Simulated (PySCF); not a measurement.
Mapped SMILES: `[CH:1]#[C:2][C@@H:3]1[CH2:4][O:5][CH2:6][C@H:7]([F:8])[SiH2:9]1` (H(Xn): hydrogen on atom n). Ha(C4), Ha(C6), Ha(Si9) are cis to C2 on the ring; Hb(C4), Hb(C6), Hb(Si9) are trans to C2 on the ring.

Single conformer, in vacuum, non-relativistic Hamiltonian. Shielding tensors at HF/pcSseg-1 (GIAO); structure optimised with PBE0-D3(BJ)/def2-SVP; PySCF 2.14.0 with density-fitted response routines.

Problem. List the cross peaks expected in HSQC, COSY and HMBC spectra.

Solution. 

HSQC (one-bond C–H):
```csv
δH,δC
4.08 (Hb(C6)),64.2 (C6)
3.98 (Hb(C4)),65.2 (C4)
3.97 (H(C7)),71.8 (C7)
3.01 (Ha(C6)),64.2 (C6)
2.84 (Ha(C4)),65.2 (C4)
2.53 (H(C1)),80.1 (C1)
1.51 (H(C3)),9.8 (C3)
```

COSY cross peaks (H two or three bonds apart, from the bond graph; peaks can be absent where the dihedral angle is near 90°):
```csv
δH,δH
4.19 (Hb(Si9)),3.97 (H(C7))
4.19 (Hb(Si9)),3.93 (Ha(Si9))
4.19 (Hb(Si9)),1.51 (H(C3))
4.08 (Hb(C6)),3.97 (H(C7))
4.08 (Hb(C6)),3.01 (Ha(C6))
3.98 (Hb(C4)),2.84 (Ha(C4))
3.98 (Hb(C4)),1.51 (H(C3))
3.97 (H(C7)),3.93 (Ha(Si9))
3.97 (H(C7)),3.01 (Ha(C6))
3.93 (Ha(Si9)),1.51 (H(C3))
2.84 (Ha(C4)),1.51 (H(C3))
```

HMBC (two and three bonds, from the bond graph):
```csv
δH,δC
4.19 (Hb(Si9)),"82.0 (C2), 71.8 (C7), 65.2 (C4), 64.2 (C6), 9.8 (C3)"
4.08 (Hb(C6)),"71.8 (C7), 65.2 (C4)"
3.98 (Hb(C4)),"82.0 (C2), 64.2 (C6), 9.8 (C3)"
3.97 (H(C7)),"64.2 (C6), 9.8 (C3)"
3.93 (Ha(Si9)),"82.0 (C2), 71.8 (C7), 65.2 (C4), 64.2 (C6), 9.8 (C3)"
3.01 (Ha(C6)),"71.8 (C7), 65.2 (C4)"
2.84 (Ha(C4)),"82.0 (C2), 64.2 (C6), 9.8 (C3)"
2.53 (H(C1)),"82.0 (C2), 9.8 (C3)"
1.51 (H(C3)),"82.0 (C2), 80.1 (C1), 71.8 (C7), 65.2 (C4)"
```

δ = σ(ref) − σ, references computed at the same level: ¹H (σ = 31.69 ppm) and ¹³C (σ = 190.85 ppm) vs TMS.

Short H···H contacts in this conformer between protons four or more bonds apart (candidates for NOE cross peaks, intensity ∝ r⁻⁶): Ha(C4)···Ha(C6) 2.30 Å.

Shifts are as computed. Against solution values, carbons near 30 ppm lie about -0 ppm off and those near 130 ppm about +7 ppm. Of 1309 compounds with measured shifts, 239 miss one by over three times the rms of a fit or turn the order of signals round; such compounds aren't used in these exercises.

Time and hardware: the HF/pcSseg-1 NMR shielding run behind this (18 atoms in its input) took 18 s of wall time on one thread of Arm Neoverse V1, with a peak memory of 1 GiB. The host was shared with other jobs.
